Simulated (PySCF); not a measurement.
Radial density of Po³⁺ (polonium, charge +3)

B97-3, [Xe] 4f14 5d10 6s2 6p1, 2P determinant. All numbers are calculated (PySCF 2.14, the spin-free X2C one-electron Hamiltonian (Gaussian nucleus), in x2c-TZVPPall with one added diffuse shell each of s, p, d, f type (12s8p7d4f, 99 functions)).

```json
{"r (bohr)": "0.0126", "4πr²ρ (e/bohr)": "116.8", "4πr²(ρα − ρβ)": "0.0040"}
{"r (bohr)": "0.0212", "4πr²ρ (e/bohr)": "104.3", "4πr²(ρα − ρβ)": "0.0111"}
{"r (bohr)": "0.0356", "4πr²ρ (e/bohr)": "144.0", "4πr²(ρα − ρβ)": "0.0150"}
{"r (bohr)": "0.0598", "4πr²ρ (e/bohr)": "148.9", "4πr²(ρα − ρβ)": "-0.0010"}
{"r (bohr)": "0.101", "4πr²ρ (e/bohr)": "132.3", "4πr²(ρα − ρβ)": "0.0160"}
{"r (bohr)": "0.169", "4πr²ρ (e/bohr)": "128.8", "4πr²(ρα − ρβ)": "0.0063"}
{"r (bohr)": "0.285", "4πr²ρ (e/bohr)": "94.53", "4πr²(ρα − ρβ)": "0.0475"}
{"r (bohr)": "0.479", "4πr²ρ (e/bohr)": "65.68", "4πr²(ρα − ρβ)": "0.0038"}
{"r (bohr)": "0.806", "4πr²ρ (e/bohr)": "27.93", "4πr²(ρα − ρβ)": "0.0995"}
{"r (bohr)": "1.36", "4πr²ρ (e/bohr)": "11.11", "4πr²(ρα − ρβ)": "0.1310"}
{"r (bohr)": "2.28", "4πr²ρ (e/bohr)": "2.182", "4πr²(ρα − ρβ)": "0.5846"}
{"r (bohr)": "3.83", "4πr²ρ (e/bohr)": "0.1195", "4πr²(ρα − ρβ)": "0.0784"}
{"r (bohr)": "6.45", "4πr²ρ (e/bohr)": "0.0005579", "4πr²(ρα − ρβ)": "0.0005"}
```

Densities and radii are taken from the X2C orbitals without a picture-change correction, which distorts them close to the nucleus.

Spin-orbit coupling, absent here, splits the open shell strongly.
